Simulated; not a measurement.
## Ligand exchange: C3H9InO + SeH(CF3) → C2H7InO + Se(CF3)(CH3)

Species: C3H9InO `CC(C)[O][InH2]`, singlet; SeH(CF3), singlet; C2H7InO `CC[O][InH2]`, singlet; Se(CF3)(CH3), singlet. The partners trade CH3 for H: C–CH3 and Se–H bonds give way to C–H and Se–CH3.

Shapes, held fixed at every level: PBE0-D4/def2-TZVP. Flexible molecules stand in one conformer, not always the lowest. Programs: an electronic-structure code. Electronic energies: no zero-point or thermal term.

```tsv
level	kind	ΔE (kJ/mol)	less CCSD(T)/def2-TZVPP
SPW92/def2-TZVPP	LDA	+18.6	+4.1
B3LYP-D4/def2-TZVPP	global hybrid	+10.7	-3.8
wB97M-V/def2-TZVPP	range-separated hybrid	+12.7	-1.8
MP2/def2-SVP	perturbation theory	+30.3	+15.8
MP2/def2-TZVPP	perturbation theory	+13.2	-1.3
CCSD(T)/def2-SVP	coupled cluster or CI	+31.3	+16.8
CCSD/def2-TZVPP	coupled cluster or CI	+14.7	+0.2
CCSD(T)/def2-TZVPP	coupled cluster or CI	+14.5	0.0
```

The highest level, CCSD(T)/def2-TZVPP, gives ΔE = +14.5 kJ/mol; the levels span +10.7 to +31.3. The column of differences is taken from that level and isn't an error. No measured value is set beside it here. For atoms past krypton def2 sets carry core potentials with scalar relativity. Relativity is left out for Se unless named. Correlated rows may include outer-core shells of In, Se, which these sets cover unevenly.

Cost: 23 timed runs behind this (inputs of 6 to 14 atoms) took 0.75 s to 5.6 min of wall time each (median 7.5 s), on 2 to 4 threads of AMD EPYC 7R13 or Arm Neoverse V2 (where recorded), plus one NVIDIA H100 GPU for 6 of the runs. Some hosts and some GPUs were shared, so the times are rough. The program was a development build.
